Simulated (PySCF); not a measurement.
**Structure revision by computed shifts**

A compound C$_{5}$H$_{12}$Si gives the data below (simulated from a calculation) and was assigned the structure `C1CC[SiH2]CC1`.

¹³C{¹H} NMR (computed): δ 33.9 (CH), 25.2 (CH), 21.7 (CH3), 16.5 (CH2), 14.1 (CH3).

¹H NMR (300 MHz, computed): δ 4.67 (m, 1H), 4.31 (m, 1H), 2.60 (m, 1H), 1.78 (m, 1H), 1.54 (m, 1H), 1.20 (d, 3H), 1.12 (m, 1H), 1.09 (d, 3H).

- GIAO PBE0/pcSseg-1 shieldings
- geometry: GFN2-xTB
- code: PySCF 2.14
- single conformer, relativity neglected, isolated molecule, one averaged value for each set of equivalent atoms

Scale: ¹H (31.72 ppm), ¹³C (186.93 ppm) against TMS (reference shieldings calculated alike).

**Question.** Compare with the shifts computed for the proposed structure, pairing carbons in order of shift.

**Answer.** Atoms are numbered as in `[CH2:1]1[CH2:2][CH2:3][SiH2:4][CH2:5][CH2:6]1`; H(Xn) means a hydrogen on atom n.

| atom | computed for proposal | given list | difference |
| --- | --- | --- | --- |
| C1 | 33.6 | 33.9 | -0.3 |
| C2 | 29.5 | 25.2 | +4.3 |
| C6 | 29.5 | 21.7 | +7.8 |
| C3 | 11.3 | 16.5 | -5.2 |
| C5 | 11.3 | 14.1 | -2.8 |

The rms difference is 4.8 ppm and the largest +7.8 ppm at C6 (sp3 CH2 in a ring). The proposal also would give 3 carbon signals, not 5. The carbon types in order of shift don't match either: CH2, CH2, CH2, CH2, CH2 for the proposal against CH, CH, CH3, CH2, CH3 in the data. The proposal doesn't fit.

**Question.** Which isomer fits?

**Answer.** `[SiH2]1C[C@@H](C)[C@H]1C`.

- Carbon types of the structure: 2 × CH, 1 × CH2, 2 × CH3, leaving 2 H on heteroatoms.
- δC 33.9: sp3 CH in a ring; a saturated carbon with 3 carbon neighbours and no heteroatom attached.
- δC 21.7, 14.1: methyl carbon; a saturated carbon with 1 carbon neighbour and no heteroatom attached.
- δH 2.60: hydrogen on an sp3 CH in a ring.
- δH 1.20, 1.09: hydrogen on a methyl carbon.

Other isomers checked: C[C@H]1C[C@H]([SiH3])C1 (rms 6.5 ppm); CCC1C[SiH2]C1 (rms 6.6 ppm).

The shifts were computed for this structure.

Shifts are as computed. Against solution values, carbons near 30 ppm lie about +3 ppm off and those near 130 ppm about +5 ppm. Of 1211 compounds with measured shifts, 218 miss one by over three times the rms of a fit or turn the order of signals round; such compounds aren't used in these exercises. No couplings were computed; multiplicities are counted from neighbouring protons, with m where these are inequivalent, close in shift, in a saturated or five-membered ring or joined by F or P, and br s for small geminal =CH2 splittings.

Cost: 4 timed runs behind this (PBE0/pcSseg-1 NMR shielding; inputs of 18 atoms) took 20 to 76 s of wall time each, on one thread of Intel Xeon at 2.5 GHz (where recorded). Some hosts were shared with other jobs, which can slow a run.
